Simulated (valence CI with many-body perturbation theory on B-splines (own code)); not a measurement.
## Energy levels of Db⁶⁴⁺

Method: relativistic CI+MBPT: five valence electrons over a frozen Dirac-Fock core [Kr], radial functions for each j: 7 s, 7 p, 8 d, 6 f, 4 g, 1 h, with the one-electron correlation potential Σ1 (screened to all orders), the two-electron term Σ2, the three-electron term Σ3, Breit, model QED; selected single and double excitations, second order for the rest (own B-spline code, finite nucleus).

No measured spectrum was set against this ion. As an estimate, large intervals hold to a few tenths of a per cent, small ones and those within an open d or f shell to about a per cent. The list stops below the first excitations out of the core. Only levels of the ground parity were solved; by the run's estimate the other parity begins above the list, which can be wrong where configurations are misplaced.

Levels 1 to 18 of 18, with energies above the lowest level, (4d3/2^4 4d5/2) J=5/2. "Leading %" is the weight of the configuration and term that name the level; weights of strongly mixed levels are sums over their largest components and can fall short. In the jj column 3d3/2^4 stands for four electrons in 3d with j = 3/2. Lifetimes count E1, E2, E3, M1 and M2 decay at the calculated energies, and are blank where another channel may lead or the interval is too uncertain; long ones can be off by a factor of two.

```tsv
No.	Configuration	Term	J	E (cm⁻¹)	Leading %	Lifetime	Second component	g	Leading jj
1	4d5	2D	5/2	0	28		21 % 4d5 4P	1.218	4d3/2^4 4d5/2 (99 %)
2	4d5	6S	5/2	842910	28	58.9 ns	25 % 4d5 4P	1.312	4d3/2^3 4d5/2^2 (99 %)
3	4d5	4G	7/2	900000	28	136 ns	26 % 4d5 2F	1.169	4d3/2^3 4d5/2^2 (100 %)
4	4d5	4D	3/2	910090	37	67.6 ns	25 % 4d5 4P	1.104	4d3/2^3 4d5/2^2 (100 %)
5	4d5	2H	11/2	911100	48		27 % 4d5 4G	1.087	4d3/2^3 4d5/2^2 (100 %)
6	4d5	2G	9/2	938520	38	77.1 μs	23 % 4d5 4F	1.125	4d3/2^3 4d5/2^2 (99 %)
7	4d5	2D	5/2	959410	42	5.25 μs	22 % 4d5 2F	1.117	4d3/2^3 4d5/2^2 (99 %)
8	4d5	2F	7/2	978930	40	3.38 μs	38 % 4d5 2G	1.052	4d3/2^3 4d5/2^2 (99 %)
9	4d5	2S	1/2	985760	38	22.7 μs	30 % 4d5 4P	1.684	4d3/2^3 4d5/2^2 (98 %)
10	4d5	2D	3/2	1079000	68	1.23 μs	15 % 4d5 4F	0.812	4d3/2^3 4d5/2^2 (98 %)
11	4d5	6S	5/2	1735300	40	32.7 ns	25 % 4d5 4G	1.346	4d3/2^2 4d5/2^3 (99 %)
12	4d5	4D	7/2	1783800	52	55.2 ns	43 % 4d5 4G	1.207	4d3/2^2 4d5/2^3 (100 %)
13	4d5	4G	11/2	1789500	52	82.6 ns	48 % 4d5 2I	1.093	4d3/2^2 4d5/2^3 (100 %)
14	4d5	4G	9/2	1797700	66	82.5 ns	34 % 4d5 2G	1.141	4d3/2^2 4d5/2^3 (99 %)
15	4d5	2I	13/2	1819300	100	427 ns		1.066	4d3/2^2 4d5/2^3 (100 %)
16	4d5	4D	1/2	1820800	79	44.0 ns	19 % 4d5 2S	0.399	4d3/2^2 4d5/2^3 (99 %)
17	4d5	4P	3/2	1830500	54	36.0 ns	36 % 4d5 4F	1.154	4d3/2^2 4d5/2^3 (99 %)
18	4d5	2F	5/2	1834100	42	61.3 ns	34 % 4d5 4D	1.018	4d3/2^2 4d5/2^3 (99 %)
```

The ionisation energy to 4d4 3P_0 of the next ion comes out as 4413 eV (NIST: 4411 ± 24 eV (theoretical)). All 18 levels together are meant to be complete up to 1847500 cm⁻¹.

The calculation behind this took 2.9 min of wall time on one thread of Arm Neoverse V1. The host was shared, so the time is rough.
